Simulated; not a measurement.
A set of 12 reactions (carbene extrusion), with CCSD(T)/CBS values in kJ/mol:

```json
{"reaction": "`CC([SiH3])I` → `[SiH3]CI` + `[CH2]` (triplet)", "ΔE": "437.5"}
{"reaction": "`[CH3][AlH][C]#N` → `N#[C][AlH2]` + `[CH2]` (triplet)", "ΔE": "484.4"}
{"reaction": "`CC(C)(C)C` → `CC(C)C` + `[CH2]` (triplet)", "ΔE": "445.8"}
{"reaction": "`CC(F)[SiH2][SiH3]` → `FC[SiH2][SiH3]` + `[CH2]` (triplet)", "ΔE": "450.0"}
{"reaction": "`CBC(F)Cl` → `CBCl` + `[CH]F`", "ΔE": "253.1"}
{"reaction": "`C[NH][GeH2][F]` → `[CH2]` (triplet) + `[NH2][GeH2][F]`", "ΔE": "395.1"}
{"reaction": "`CSC(C)C` → `CCSC` + `[CH2]` (triplet)", "ΔE": "440.9"}
{"reaction": "`C[As]1N[SiH2]1` → `[CH2]` (triplet) + `N1[SiH2][AsH]1`", "ΔE": "451.6"}
{"reaction": "`CO[SiH2][AlH2]` → `[CH2]` (triplet) + `O[SiH2][AlH2]`", "ΔE": "381.9"}
{"reaction": "`CC(F)([SiH3])Br` → `FC([SiH3])Br` + `[CH2]` (triplet)", "ΔE": "458.2"}
{"reaction": "`C#CC` → `C#C` + `[CH2]` (triplet)", "ΔE": "455.8"}
{"reaction": "`C[SiH2]C(F)Cl` → `FC([SiH3])Cl` + `[CH2]` (triplet)", "ΔE": "484.2"}
```

Isolated molecules relaxed with PBE0-D4/def2-TZVP; ΔE leaves out vibrations. CBS: MP2 limit from def2 TZ/QZ plus the TZ coupled-cluster correction, frozen cores. Small cases extrapolate CCSD(T) itself. Functionals use def2-TZVPP. B3LYP here is the variant with VWN-RPA as its local correlation; programs differ in this. Triplets are unrestricted, without spin–orbit coupling. def2 core potentials past Kr. For As, Br, Ge, I outer-core shells are correlated without core-valence functions, which leaves a few kJ/mol of doubt a bond. Scalar relativity is left out up to krypton. Each species was taken in one conformer, which may not be the lowest. Close contacts that the SMILES don't draw, and that count in the energies: Cl···B 2.39 Å in `CBC(F)Cl`.

Q: Give the mean, mean absolute and largest difference (level minus CCSD(T)/CBS, kJ/mol) for: PBE-D4, B3LYP-D4, ωB97M-V, B2PLYP, PBE, r2SCAN, B3LYP, MP2/def2-TZVPP, CCSD/def2-TZVPP, HF/def2-QZVPP, SCS-MP2/def2-QZVPP, HF/CBS(def2), MP2/CBS(def2), CCSD/CBS(def2). (An estimate is asked.)

A: the program gave:
```json
{"level": "PBE-D4", "mean": "8.6", "mean absolute": "8.6", "largest": "28.2"}
{"level": "B3LYP-D4", "mean": "-6.1", "mean absolute": "6.8", "largest": "-13.0"}
{"level": "ωB97M-V", "mean": "2.7", "mean absolute": "2.7", "largest": "6.6"}
{"level": "B2PLYP", "mean": "-9.5", "mean absolute": "9.5", "largest": "-15.5"}
{"level": "PBE", "mean": "1.4", "mean absolute": "5.7", "largest": "20.5"}
{"level": "r2SCAN", "mean": "-19.2", "mean absolute": "23.6", "largest": "-28.3"}
{"level": "B3LYP", "mean": "-17.6", "mean absolute": "17.6", "largest": "-28.1"}
{"level": "MP2/def2-TZVPP", "mean": "4.2", "mean absolute": "4.4", "largest": "18.4"}
{"level": "CCSD/def2-TZVPP", "mean": "-22.1", "mean absolute": "22.1", "largest": "-25.3"}
{"level": "HF/def2-QZVPP", "mean": "-142.7", "mean absolute": "142.7", "largest": "-157.8"}
{"level": "SCS-MP2/def2-QZVPP", "mean": "9.3", "mean absolute": "9.3", "largest": "12.8"}
{"level": "HF/CBS(def2)", "mean": "-142.7", "mean absolute": "142.7", "largest": "-157.8"}
{"level": "MP2/CBS(def2)", "mean": "15.1", "mean absolute": "15.1", "largest": "24.7"}
{"level": "CCSD/CBS(def2)", "mean": "-11.5", "mean absolute": "11.5", "largest": "-12.8"}
```

The largest T1 diagnostic in the set is 0.018, for `[CH]F` (customary mark 0.02).

CCSD(T)/CBS is a level of theory with its own doubt, and the functionals carry their triple-zeta basis error, so these figures describe this set and don't rank the functionals.

Wall times of runs on species here (3 to 17 atoms): PBE-D4/def2-TZVPP single point (26 runs), 0.4 to 15 s each on 2 to 4 threads, plus one NVIDIA H100 GPU for one of the runs; B3LYP-D4/def2-TZVPP single point (26 runs), 0.45 to 22 s each on 2 to 4 threads, plus one NVIDIA H100 GPU for one of the runs; CCSD(T)/def2-QZVPP single point (6 runs), 5.5 to 38 s each on 2 threads, plus one NVIDIA H100 GPU for 2 of the runs; wB97M-V/def2-TZVPP single point (26 runs), 1.1 to 25 s each on 2 to 4 threads, plus one NVIDIA H100 GPU for one of the runs; PBE0-D4/def2-TZVP relaxation (26 runs), 2.4 to 75 s each on 2 to 4 threads, plus one NVIDIA H100 GPU for 2 of the runs; PBE0-D4/def2-TZVP vibrational analysis (18 runs), 1.9 s to 4.4 min each on 2 to 4 threads. They ran on various AMD EPYC, Arm Neoverse and Intel Xeon processors (where recorded). Some hosts and some GPUs were shared, so the times are rough. The program was a development build.
